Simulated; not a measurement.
**Nudged elastic band run: GeH8Si**

Input:

```yaml
crystal:
  periodic: [false, false, false]
  atoms:
    - { symbol: Ge, position_ang: [0.821077, -0.031401, -0.276964] }
    - { symbol: H, position_ang: [1.408847, 0.017715, 1.139539] }
    - { symbol: H, position_ang: [1.941621, 0.192141, -1.302646] }
    - { symbol: H, position_ang: [-0.239, 1.069775, -0.431567] }
    - { symbol: H, position_ang: [0.168626, -1.399614, -0.514597] }
    - { symbol: Si, position_ang: [-3.273198, 0.030622, 1.491128] }
    - { symbol: H, position_ang: [-3.369079, -0.841758, 0.290563] }
    - { symbol: H, position_ang: [-4.292373, -0.388022, 2.490939] }
    - { symbol: H, position_ang: [-3.514083, 1.445088, 1.099128] }
    - { symbol: H, position_ang: [-1.91564, -0.094547, 2.087275] }
basis:
  gaussian: { orbitals: def2-SVP }
hamiltonian:
  xc: cam_b3lyp
neb:
  order_check: false
  images: 5
  f_tol: 0.05
  max_iterations: 60
  final_atoms:
    - { symbol: Ge, position_ang: [-0.52156833, -0.25172054, -0.66137555] }
    - { symbol: H, position_ang: [0.2272428, 0.6860132, 2.92576169] }
    - { symbol: H, position_ang: [0.71021885, -0.12031448, 0.24802455] }
    - { symbol: H, position_ang: [-0.4585929, 0.86256862, -1.71758368] }
    - { symbol: H, position_ang: [-0.44051777, -1.60621673, -1.38298764] }
    - { symbol: Si, position_ang: [-2.5275682, -0.09912062, 0.61273528] }
    - { symbol: H, position_ang: [-3.70466354, -0.31311167, -0.27488916] }
    - { symbol: H, position_ang: [-2.53747793, -1.13688828, 1.68103311] }
    - { symbol: H, position_ang: [-2.64051256, 1.24508165, 1.24333446] }
    - { symbol: H, position_ang: [-0.36976242, 0.73370785, 3.39874493] }
  initial_path:
    images:
      - { positions_ang: [[0.821077, -0.031401, -0.276964], [1.408847, 0.017715, 1.139539], [1.941621, 0.192141, -1.302646], [-0.239, 1.069775, -0.431567], [0.168626, -1.399614, -0.514597], [-3.273198, 0.030622, 1.491128], [-3.369079, -0.841758, 0.290563], [-4.292373, -0.388022, 2.490939], [-3.514083, 1.445088, 1.099128], [-1.91564, -0.094547, 2.087275]] }
      - { positions_ang: [[0.54377081, -0.01833735, -0.19176605], [0.94671331, 0.01241247, 1.38580227], [1.77490534, 0.13356765, -1.05612166], [-0.41125223, 1.13674851, -0.461252], [-0.13550712, -1.35269695, -0.5193307], [-3.00640363, 0.01819032, 1.27570356], [-3.3363336, -0.86718351, 0.20368774], [-3.69409818, -0.40874556, 2.40582995], [-3.35250472, 1.41009386, 0.98416242], [-1.59249198, -0.06405043, 2.04608246]] }
      - { positions_ang: [[0.26646462, -0.0052737, -0.1065681], [0.48457963, 0.00710994, 1.63206555], [1.60818967, 0.0749943, -0.80959733], [-0.58350447, 1.20372203, -0.490937], [-0.43964023, -1.30577991, -0.52406439], [-2.73960925, 0.00575863, 1.06027913], [-3.3035882, -0.89260903, 0.11681247], [-3.09582337, -0.42946911, 2.32072091], [-3.19092643, 1.37509971, 0.86919685], [-1.26934397, -0.03355387, 2.00488992]] }
      - { positions_ang: [[-0.01084157, 0.00778996, -0.02137015], [0.02244594, 0.0018074, 1.87832882], [1.44147401, 0.01642095, -0.56307299], [-0.7557567, 1.27069554, -0.520622], [-0.74377335, -1.25886286, -0.52879809], [-2.47281488, -0.00667305, 0.84485469], [-3.2708428, -0.91803454, 0.02993721], [-2.49754855, -0.45019267, 2.23561186], [-3.02934815, 1.34010557, 0.75423127], [-0.94619595, -0.0030573, 1.96369738]] }
      - { positions_ang: [[-0.18108382, -0.07871354, -0.23470528], [0.09071156, 0.229876, 2.22747311], [1.19772229, -0.02915752, -0.29270714], [-0.6567021, 1.13465323, -0.91960923], [-0.64268816, -1.37464749, -0.81352794], [-2.49106599, -0.03748891, 0.76748155], [-3.41544972, -0.71639358, -0.07167158], [-2.51085834, -0.67909121, 2.05075228], [-2.89973628, 1.30843093, 0.91726567], [-0.75405144, 0.24253108, 2.44204657]] }
      - { positions_ang: [[-0.35132608, -0.16521704, -0.44804042], [0.15897718, 0.4579446, 2.5766174], [0.95397057, -0.074736, -0.02234129], [-0.5576475, 0.99861093, -1.31859645], [-0.54160296, -1.49043211, -1.09825779], [-2.5093171, -0.06830476, 0.69010842], [-3.56005663, -0.51475263, -0.17328037], [-2.52416814, -0.90798974, 1.86589269], [-2.77012442, 1.27675629, 1.08030006], [-0.56190693, 0.48811947, 2.92039575]] }
      - { positions_ang: [[-0.52156833, -0.25172054, -0.66137555], [0.2272428, 0.6860132, 2.92576169], [0.71021885, -0.12031448, 0.24802455], [-0.4585929, 0.86256862, -1.71758368], [-0.44051777, -1.60621673, -1.38298764], [-2.5275682, -0.09912062, 0.61273528], [-3.70466354, -0.31311167, -0.27488916], [-2.53747793, -1.13688828, 1.68103311], [-2.64051256, 1.24508165, 1.24333446], [-0.36976242, 0.73370785, 3.39874493]] }
```

Launched with:

```bash
$ dft run input.yaml --threads 4 --pin off --max-ram 5120MiB --backend cpu --events-out ev --progress --plain --runs-dir out
```

Output, in part (warnings, iteration lines, the closing report on the highest movable image, with atoms numbered from 0):

```
NEB end point (image 0): max|allowed force component| = 2.901e-2 eV/Å (the criterion of neb.relax_end_points is 1.000e-2)
NEB end point (image 6): max|allowed force component| = 1.199e-2 eV/Å (the criterion of neb.relax_end_points is 1.000e-2)
NEB iter   1: max|band force component| = 4.918e0 eV/Å  barrier→ = 5.9640 eV  barrier← = 5.7336 eV  Δτ_max = 0.2000 Å  (177 SCF iters)
NEB iter   2: max|band force component| = 1.651e0 eV/Å  barrier→ = 4.8483 eV  barrier← = 4.6180 eV  Δτ_max = 0.2000 Å  (138 SCF iters)
NEB iter   3: max|band force component| = 1.559e0 eV/Å  barrier→ = 4.1224 eV  barrier← = 3.8921 eV  Δτ_max = 0.2000 Å  (124 SCF iters)
NEB iter   4: max|band force component| = 1.057e0 eV/Å  barrier→ = 3.6464 eV  barrier← = 3.4161 eV  Δτ_max = 0.1974 Å  (119 SCF iters)
NEB iter   5: max|band force component| = 1.782e0 eV/Å  barrier→ = 3.2888 eV  barrier← = 3.0585 eV  Δτ_max = 0.1001 Å  (118 SCF iters)
NEB iter   6: max|band force component| = 1.055e0 eV/Å  barrier→ = 2.9094 eV  barrier← = 2.6791 eV  Δτ_max = 0.1000 Å  (111 SCF iters)
NEB iter   7: max|band force component| = 8.635e-1 eV/Å  barrier→ = 2.7144 eV  barrier← = 2.4841 eV  Δτ_max = 0.1991 Å  (115 SCF iters)
NEB iter   8: max|band force component| = 5.486e-1 eV/Å  barrier→ = 2.1505 eV  barrier← = 1.9202 eV  Δτ_max = 0.2000 Å  (117 SCF iters)
NEB iter   9: max|band force component| = 1.912e0 eV/Å  barrier→ = 1.7271 eV  barrier← = 1.4968 eV  CI = image 2  Δτ_max = 0.2000 Å  (115 SCF iters)
NEB iter  10: max|band force component| = 1.624e0 eV/Å  barrier→ = 1.8421 eV  barrier← = 1.6117 eV  CI = image 2  Δτ_max = 0.2000 Å  (117 SCF iters)
NEB iter  11: max|band force component| = 2.261e0 eV/Å  barrier→ = 2.0338 eV  barrier← = 1.8034 eV  CI = image 2  Δτ_max = 0.2000 Å  (118 SCF iters)
NEB iter  12: max|band force component| = 3.282e0 eV/Å  barrier→ = 2.0261 eV  barrier← = 1.7958 eV  CI = image 3  Δτ_max = 0.2000 Å  (117 SCF iters)
NEB iter  13: max|band force component| = 1.089e0 eV/Å  barrier→ = 1.8120 eV  barrier← = 1.5817 eV  CI = image 3  Δτ_max = 0.2000 Å  (120 SCF iters)
NEB iter  14: max|band force component| = 1.959e0 eV/Å  barrier→ = 2.0016 eV  barrier← = 1.7713 eV  CI = image 3  Δτ_max = 0.1005 Å  (112 SCF iters)
NEB iter  15: max|band force component| = 2.215e0 eV/Å  barrier→ = 2.1092 eV  barrier← = 1.8789 eV  CI = image 3  Δτ_max = 0.2000 Å  (110 SCF iters)
NEB iter  16: max|band force component| = 2.435e0 eV/Å  barrier→ = 2.2219 eV  barrier← = 1.9916 eV  CI = image 3  Δτ_max = 0.1999 Å  (111 SCF iters)
NEB iter  17: max|band force component| = 2.557e0 eV/Å  barrier→ = 2.4364 eV  barrier← = 2.2060 eV  CI = image 3  Δτ_max = 0.1959 Å  (111 SCF iters)
NEB iter  18: max|band force component| = 3.575e0 eV/Å  barrier→ = 3.7358 eV  barrier← = 3.5055 eV  CI = image 3  Δτ_max = 0.2000 Å  (120 SCF iters)
NEB iter  19: max|band force component| = 3.443e0 eV/Å  barrier→ = 4.6671 eV  barrier← = 4.4368 eV  CI = image 3  Δτ_max = 0.2000 Å  (121 SCF iters)
NEB iter  20: max|band force component| = 2.377e0 eV/Å  barrier→ = 4.9865 eV  barrier← = 4.7562 eV  CI = image 3  Δτ_max = 0.2000 Å  (122 SCF iters)
NEB iter  21: max|band force component| = 1.655e0 eV/Å  barrier→ = 4.3500 eV  barrier← = 4.1197 eV  CI = image 3  Δτ_max = 0.2000 Å  (121 SCF iters)
NEB iter  22: max|band force component| = 6.113e-1 eV/Å  barrier→ = 4.0701 eV  barrier← = 3.8398 eV  CI = image 3  Δτ_max = 0.1723 Å  (113 SCF iters)
NEB iter  23: max|band force component| = 4.081e-1 eV/Å  barrier→ = 3.9799 eV  barrier← = 3.7496 eV  CI = image 3  Δτ_max = 0.1386 Å  (113 SCF iters)
NEB iter  24: max|band force component| = 2.567e-1 eV/Å  barrier→ = 3.9549 eV  barrier← = 3.7245 eV  CI = image 3  Δτ_max = 0.1446 Å  (112 SCF iters)
NEB iter  25: max|band force component| = 2.637e-1 eV/Å  barrier→ = 3.9478 eV  barrier← = 3.7175 eV  CI = image 3  Δτ_max = 0.0994 Å  (112 SCF iters)
NEB iter  26: max|band force component| = 2.285e-1 eV/Å  barrier→ = 3.9349 eV  barrier← = 3.7046 eV  CI = image 3  Δτ_max = 0.0775 Å  (113 SCF iters)
NEB iter  27: max|band force component| = 1.377e-1 eV/Å  barrier→ = 3.9295 eV  barrier← = 3.6992 eV  CI = image 3  Δτ_max = 0.0388 Å  (113 SCF iters)
NEB iter  28: max|band force component| = 1.360e-1 eV/Å  barrier→ = 3.9237 eV  barrier← = 3.6934 eV  CI = image 3  Δτ_max = 0.0388 Å  (108 SCF iters)
NEB iter  29: max|band force component| = 1.169e-1 eV/Å  barrier→ = 3.9187 eV  barrier← = 3.6884 eV  CI = image 3  Δτ_max = 0.0775 Å  (113 SCF iters)
NEB iter  30: max|band force component| = 7.837e-2 eV/Å  barrier→ = 3.9084 eV  barrier← = 3.6781 eV  CI = image 3  Δτ_max = 0.1547 Å  (110 SCF iters)
NEB iter  31: max|band force component| = 7.799e-2 eV/Å  barrier→ = 3.8923 eV  barrier← = 3.6620 eV  CI = image 3  Δτ_max = 0.1546 Å  (110 SCF iters)
NEB iter  32: max|band force component| = 8.116e-2 eV/Å  barrier→ = 3.8844 eV  barrier← = 3.6541 eV  CI = image 3  Δτ_max = 0.0731 Å  (112 SCF iters)
NEB iter  33: max|band force component| = 5.257e-2 eV/Å  barrier→ = 3.8841 eV  barrier← = 3.6538 eV  CI = image 3  Δτ_max = 0.0758 Å  (107 SCF iters)
NEB iter  34: max|band force component| = 3.696e-2 eV/Å  barrier→ = 3.8835 eV  barrier← = 3.6532 eV  CI = image 3  Δτ_max = 0.0000 Å  (217 SCF iters)
Total energy: -64514.95448935 eV, -2370.8808476767 hartree
Atom 0 at    -0.143995    -0.061376    -0.148918 Å, force    -0.020241     0.043508     0.010048 eV/Å
Atom 1 at     0.374771    -0.653994     1.517688 Å, force    -0.026856    -0.027980     0.017938 eV/Å
Atom 2 at     1.004512     0.956145    -0.035554 Å, force    -0.006309    -0.005478     0.003174 eV/Å
Atom 3 at    -1.160729     0.607444    -1.154125 Å, force    -0.003406     0.003344    -0.031822 eV/Å
Atom 4 at     0.106727    -1.477847    -0.674662 Å, force     0.005463    -0.007914     0.005767 eV/Å
Atom 5 at    -2.563510     0.162638     1.237634 Å, force    -0.023753    -0.031343    -0.013402 eV/Å
Atom 6 at    -3.372786    -0.561268     0.214265 Å, force     0.007547     0.007327     0.017916 eV/Å
Atom 7 at    -3.010178    -0.251315     2.604550 Å, force     0.006666     0.008346    -0.002963 eV/Å
Atom 8 at    -2.781446     1.627830     1.070951 Å, force     0.004806     0.007305    -0.002244 eV/Å
Atom 9 at    -0.716568    -0.348259     1.440968 Å, force     0.056084     0.002884    -0.004411 eV/Å
Dipole moment:     0.127357    -0.014214    -0.101336 e Å
```

The run converged. Neighbouring images differ by up to 3.6 eV, so the band resolves the path poorly. A vibrational analysis at the climbing image gives one clearly imaginary mode, 1988i cm⁻¹: a first-order saddle point. The orbitals stay closed-shell, which can raise the energy where a bond breaks towards radicals; this wasn't checked here.

Final band (atoms are numbered from 1 in the order of the input):

| image | path coordinate (Å) | energy (kcal/mol) | Ge1–H2 (Å) | Si6–H10 (Å) | Ge1–Si6 (Å) |
| --- | --- | --- | --- | --- | --- |
| 0 | 0.00 | 0.0 | 1.53 | 1.49 | 4.46 |
| 1 | 1.46 | 0.1 | 1.53 | 1.49 | 4.29 |
| 2 | 2.91 | 8.8 | 1.53 | 1.48 | 3.56 |
| 3 | 4.36 | 89.6 | 1.84 | 1.93 | 2.80 |
| 4 | 6.25 | 7.0 | 3.03 | 3.03 | 2.39 |
| 5 | 8.13 | 5.4 | 4.08 | 3.94 | 2.38 |
| 6 | 10.01 | 5.3 | 3.78 | 3.62 | 2.38 |

Time of the run: 3.4 min on 4 threads of AMD EPYC 7R43 64-Core Processor (Zen 3) (shared host), peak memory 0.24 GiB.
